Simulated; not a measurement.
Someone proposes this structure and relaxes it. C6H6O (intended: SMILES O1C=CC=CC=C1), flat, all ring bonds of one length, slightly longer.

```xyz
13

O      0.0000    -1.9158     0.0000
C      1.3303    -1.2752     0.0000
C      1.6588     0.1643     0.0000
C      0.7383     1.3187     0.0000
C     -0.7383     1.3187     0.0000
C     -1.6588     0.1643     0.0000
C     -1.3303    -1.2752     0.0000
H      2.1769    -1.9504     0.0000
H      2.7154     0.4054     0.0000
H      1.2085     2.2951     0.0000
H     -1.2085     2.2951     0.0000
H     -2.7154     0.4054     0.0000
H     -2.1769    -1.9504     0.0000
```
Charge 0, spin multiplicity 1.

The numbers are results of PBE0-D3(BJ)/def2-TZVP, restricted as run, not measurements.

After 7 energy evaluations the energy has fallen by 2.11 eV and the intended bonds are there. The end point (C2v): first-order saddle, 127i cm⁻¹. The lowest imaginary mode moves mainly H12, H9, H8, H13, H10. The symmetry of the start probably held the run here.
Pushed off the saddle, the structure relaxes by a further 0.169 eV and now the bonds are those of the previous point (now against before: sorted bond angles differing by up to 14°; C–C–O–C torsions 68° against 0°). The end point (Cs): minimum.

Final geometry:
```xyz
13

O      0.0000    -1.5030    -0.7380
C      1.1317    -1.1479    -0.0346
C      1.4860     0.1216     0.1703
C      0.6737     1.2678    -0.1608
C     -0.6737     1.2678    -0.1608
C     -1.4860     0.1216     0.1703
C     -1.1317    -1.1479    -0.0346
H      1.7364    -1.9911     0.2857
H      2.4479     0.2925     0.6431
H      1.1898     2.2085    -0.3244
H     -1.1898     2.2085    -0.3244
H     -2.4479     0.2925     0.6431
H     -1.7364    -1.9911     0.2857
```

Bonds are judged by distance (1.2 times the sum of covalent radii, 1.32 for bridging hydrogen, 1.5 where pieces are held stiffly; atoms across a flat four-ring of two O, N, S or halogen bridges, and doubly bridged s-block atoms, are not joined).
